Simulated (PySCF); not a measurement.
C₃H₉BO₃, charge -1, doublet, at a GFN2-xTB geometry (a state made from the parent by changing its charge; the spin is typed, not shown lowest).

Here is a job for PySCF.
```python
from pyscf import gto, scf, dft

mol = gto.M(
    atom='''
B    -0.66990776    0.18004961    0.46643126
O     0.22168011    1.26273972    1.00147056
C     1.10478277    1.88906279    0.14063621
H     0.57760150    2.44116005   -0.65387839
H     1.70704479    2.60807357    0.72119303
H     1.79116447    1.18572815   -0.35746860
O    -0.23140372   -1.20330819    0.90544019
C     1.11235935   -1.51523474    0.74394406
H     1.75926816   -0.84975941    1.33756119
H     1.28280208   -2.55124676    1.08298352
H     1.43446658   -1.44272413   -0.30934869
O    -0.68767991    0.28109291   -1.07353378
C    -1.36956050   -0.71202348   -1.72550649
H    -1.17437162   -1.70688106   -1.29630797
H    -2.46928994   -0.55620892   -1.69318305
H    -1.06540902   -0.72341251   -2.78516566
''',
    basis='6-31g*',
    charge=-1,
    spin=1,
    verbose=4,
)

mf = dft.UKS(mol)
mf.xc = 'wb97x'
mf = mf.density_fit(auxbasis='def2-universal-jkfit')
mf.kernel()
```

**Question.** What does this run give for the Mulliken (on the basis functions themselves) charges in atom order, nuclear repulsion energy, total energy, HOMO energy, <S^2>?

**Answer.** 
```json
{
  "Mulliken (on the basis functions themselves) charges in atom order": "B1 0.37, O2 -0.55, C3 -0.15, H4 0.10, H5 0.07, H6 0.08, O7 -0.54, C8 -0.18, H9 0.10, H10 0.08, H11 0.09, O12 -0.57, C13 -0.15, H14 0.11, H15 0.07, H16 0.07",
  "nuclear_repulsion_energy": "317.0481 Eh",
  "total_energy": "-370.172738 Ha",
  "HOMO energy": "-0.16 eV",
  "<S^2>": "0.752"
}
```

These values belong to the state on which the SCF converged, which isn't shown to be the lowest. The HOMO energy is only a rough guide to removing the electron at this fixed geometry, so its slightly negative value doesn't show that the anion is stable against the relaxed neutral molecule. 6-31G* has no diffuse functions, which anions need, so the HOMO energy, charges and total energy all depend on the basis.
